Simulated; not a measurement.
Q: The mean radii <r> (bohr) of the occupied orbitals of an atom or ion are listed with their occupations. Calculated with a radial shooting solver on a logarithmic mesh with Libxc functionals: non-relativistic Kohn-Sham, LDA (Slater exchange, Perdew-Wang correlation), spin-unpolarised, spherical densities, point nucleus.

orbital  occ.      <r>
1s          2  0.01558
2s          2  0.06435
2p          6  0.05419
3s          2   0.1498
3p          3   0.1406

Name the element and its charge.

A: Z = 97, berkelium, charge +82: Bk82+ in [Ne] 3s2 3p3. The 1s radius gives Z: for a bare nucleus <r> = 1.5/Z, 0.01546 bohr for Z = 97, and screening makes it slightly larger (0.01558 here). The occupations add up to 15, and the charge is Z minus that.

Time and hardware: the calculation behind this took 0.05 s (wall time) on one thread (processor not recorded).
